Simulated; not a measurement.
Basis sets compared for Ge₃C₄ (the lowest singlet isomer of a short search). The state is a singlet with charge 0. Geometry PBE0-D4/def2-SVP. The program on 4 threads of Arm Neoverse V2 on a shared host; times are rough, and most runs start from earlier orbitals.

Cartesian coordinates in Å:
```
Ge 0.739 0.842 -1.861
Ge -0.572 -1.100 1.784
Ge -0.774 1.198 0.359
C 1.395 0.536 0.036
C 1.013 -0.029 1.100
C -1.092 -1.006 -0.178
C -0.709 -0.440 -1.240
```

The structure comes from a short search, and lower isomers may exist.

Binding counts from free atoms (Ge triplet, C triplet) in the same basis, without a counterpoise term.

```tsv
level	functions	energy (Eh)	HOMO (eV)	LUMO (eV)	binding per atom (eV)	wall time
PBE-D4/def2-SVP	152	-6381.2823	-6.06	-3.65	4.88	2.1 s
PBE-D4/def2-TZVP (with forces)	268	-6382.2389	-6.05	-3.68	4.86	4.8 s
r2SCAN-D4/def2-TZVP	268	-6383.2275	-6.34	-3.70	4.61	9.5 s
PBE0-D4/def2-SVP	152	-6381.4232	-7.21	-2.91	4.65	3.4 s
PBE0-D4/def2-TZVP	268	-6382.3798	-7.17	-2.92	4.64	11 s
```

Question: Estimate the rows for PBE-D4/def2-TZVPD, r2SCAN-D4/def2-TZVPD, PBE0-D4/def2-TZVPD.

Answer: 
```csv
level,functions,energy (Eh),HOMO (eV),LUMO (eV),binding per atom (eV),wall time
PBE-D4/def2-TZVPD,310,-6382.2406,-6.07,-3.71,4.86,7.5 s
r2SCAN-D4/def2-TZVPD,310,-6383.2290,-6.34,-3.70,4.61,15 s
PBE0-D4/def2-TZVPD,310,-6382.3815,-7.18,-2.94,4.64,13 s
```
